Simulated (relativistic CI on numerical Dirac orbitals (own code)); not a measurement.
Energy levels of Rg⁷²⁺

Method of calculation: Dirac-Coulomb-Breit CI, KLI orbitals optimised for each configuration, model QED, unscaled Slater integrals (own radial code, finite nucleus).

Configuration list (outside the closed core [Ar] 3d10): 4s²4p⁶4d³, 4s²4p⁶4d²4f, 4s²4p⁵4d⁴, 4s²4p⁵4d³4f, 4s4p⁶4d⁴, 4s4p⁶4d³4f, 4s²4p⁶4d4f5s, 4s²4p⁶4d²5s, 4s²4p⁶4d²5p, 4s²4p⁵4d³5s, 4s²4p⁶4d²5f, 4s²4p⁶4d5s5p, 4s4p⁶4d²4f5s, 4p⁶4d⁴4f, 4s²4p⁶4d²6s, 4s²4p⁶4d²6p, 4s²4p⁶4d²6f, 4s²4p⁶4d²7p, 4s²4p⁶4d4f², 4s²4p⁶4f³, 4s²4p⁵4d4f³, 4s4p⁶4d4f³, 4s²4p⁶4f²5s, 4p⁶4d⁵, 4p⁵4d⁶, 4p⁵4d⁵4f, 4s²4p⁶4d5s², 4s²4p⁶4f5s², 4s²4p⁵4d4f5s², 4s4p⁶4d4f5s². Double excitations out of closed p, d and f shells are left out; levels of such configurations are missing from the list, as are those of other unlisted configurations, and high levels can miss mixing partners. These lack a partner that the ground configuration has and come out too high: 4s²4p⁶4d²5p, 4s²4p⁵4d³5s, 4s²4p⁶4d²5f, 4s²4p⁶4d²6s, 4s²4p⁶4d²6p.

The lowest level is 4s²4p⁶4d³ ²D3/2, with 44 % of that term; Hund's rules for 4s²4p⁶4d³ give ⁴F with J = 3/2, of which the calculation keeps J, while another term leads.

| No. | Configuration | Term | J | E (10³ cm⁻¹) | % | Landé g | jj configuration (%) |
| --- | --- | --- | --- | --- | --- | --- | --- |
| 1 | 4s²4p⁶4d³ | ²D | 3/2 | 0.0 | 44 | 0.763 | 4d3/2^3 (99) |
| 2 | 4s²4p⁶4d³ | ⁴F | 5/2 | 1180.1 | 77 | 1.059 | 4d3/2^2 4d5/2 (99) |
| 3 | 4s²4p⁶4d³ | ⁴P | 3/2 | 1210.6 | 37 | 1.142 | 4d3/2^2 4d5/2 (99) |
| 4 | 4s²4p⁶4d³ | ²H | 9/2 | 1237.6 | 51 | 1.015 | 4d3/2^2 4d5/2 (99) |
| 5 | 4s²4p⁶4d³ | ²G | 7/2 | 1243.1 | 50 | 1.023 | 4d3/2^2 4d5/2 (99) |
| 6 | 4s²4p⁶4d³ | ⁴P | 1/2 | 1244.0 | 55 | 1.754 | 4d3/2^2 4d5/2 (99) |
| 7 | 4s²4p⁶4d³ | ²D | 5/2 | 1386.9 | 54 | 1.187 | 4d3/2^2 4d5/2 (99) |
| 8 | 4s²4p⁶4d³ | ⁴F | 7/2 | 2410.1 | 74 | 1.141 | 4d3/2 4d5/2^2 (99) |
| 9 | 4s²4p⁶4d³ | ⁴F | 9/2 | 2441.9 | 46 | 1.122 | 4d3/2 4d5/2^2 (99) |
| 10 | 4s²4p⁶4d³ | ⁴P | 3/2 | 2468.2 | 39 | 1.084 | 4d3/2 4d5/2^2 (99) |
| 11 | 4s²4p⁶4d³ | ⁴P | 5/2 | 2484.6 | 50 | 1.340 | 4d3/2 4d5/2^2 (99) |
| 12 | 4s²4p⁶4d³ | ²P | 1/2 | 2486.8 | 55 | 1.559 | 4d3/2 4d5/2^2 (99) |
| 13 | 4s²4p⁶4d³ | ²H | 11/2 | 2494.7 | 99 | 1.078 | 4d3/2 4d5/2^2 (99) |
| 14 | 4p⁵4d⁴(1S) | ²P° | 3/2 | 2531.4 | 20 | 1.365 | 4p3/2^3 4d3/2^4 (99) |
| 15 | 4s²4p⁶4d³ | ²F | 7/2 | 2544.0 | 72 | 1.066 | 4d3/2 4d5/2^2 (99) |
| 16 | 4s²4p⁶4d³ | ²F | 5/2 | 2549.5 | 47 | 1.059 | 4d3/2 4d5/2^2 (99) |
| 17 | 4s²4p⁶4d³ | ²D | 3/2 | 2670.6 | 86 | 0.834 | 4d3/2 4d5/2^2 (99) |
| 18 | 4p⁵4d⁴(3P) | ⁴D° | 5/2 | 3663.3 | 30 | 1.443 | 4p3/2^3 4d3/2^3 4d5/2 (99) |
| 19 | 4s²4p⁶4d³ | ²G | 9/2 | 3674.5 | 45 | 1.177 | 4d5/2^3 (99) |
| 20 | 4p⁵4d⁴(5D) | ⁴P° | 1/2 | 3715.5 | 27 | 1.666 | 4p3/2^3 4d3/2^3 4d5/2 (99) |
| 21 | 4p⁵4d⁴(3P) | ²D° | 3/2 | 3722.8 | 26 | 1.291 | 4p3/2^3 4d3/2^3 4d5/2 (99) |
| 22 | 4p⁵4d⁴(1D) | ²F° | 7/2 | 3724.8 | 26 | 1.188 | 4p3/2^3 4d3/2^3 4d5/2 (98) |
| 23 | 4p⁵4d⁴(3F) | ⁴F° | 9/2 | 3726.3 | 26 | 1.165 | 4p3/2^3 4d3/2^3 4d5/2 (99) |
| 24 | 4s²4p⁶4d³ | ²P | 3/2 | 3751.4 | 47 | 1.176 | 4d5/2^3 (99) |
| 25 | 4p⁵4d⁴(1G) | ²H° | 11/2 | 3755.1 | 31 | 1.125 | 4p3/2^3 4d3/2^3 4d5/2 (99) |
| 26 | 4s²4p⁵4d⁴ | ²F° | 7/2 | 3774.4 | 21 | 1.102 | 4p3/2^3 4d3/2^3 4d5/2 (98) |
| 27 | 4p⁵4d⁴(1G) | ²F° | 5/2 | 3802.4 | 25 | 1.032 | 4p3/2^3 4d3/2^3 4d5/2 (97) |
| 28 | 4s²4p⁶4d³ | ²D | 5/2 | 3809.1 | 56 | 1.178 | 4d5/2^3 (99) |
| 29 | 4p⁵4d⁴(3F) | ⁴D° | 3/2 | 3839.0 | 20 | 1.353 | 4p3/2^3 4d3/2^3 4d5/2 (98) |
| 30 | 4p⁵4d⁴(3F) | ⁴D° | 5/2 | 3848.7 | 21 | 1.189 | 4p3/2^3 4d3/2^3 4d5/2 (95) |

Energies count from the lowest computed level; ° marks odd parity. Percentages are summed over parent terms; the parents shown are those of the largest component, closed shells are left out there. Filled j subshells are mostly left out of the jj labels.

The mean weight of the leading LS term, summed over parents, in these 30 levels is 45 %, and that of the leading jj configuration (from the same eigenvectors) 99 %, so jj coupling describes them better and the LS labels are nominal.

At this charge energies of transitions that change n are usually good to better than 1 %, and those within a shell (Δn = 0) to a few per cent.

LS names give the leading component of a level, which can be under half, so a name can repeat, a term be missing and a line seem to break the LS rules.

Timing: the calculation behind this took 25 s of wall time on one thread of Arm Neoverse N1. The host was shared with other jobs.
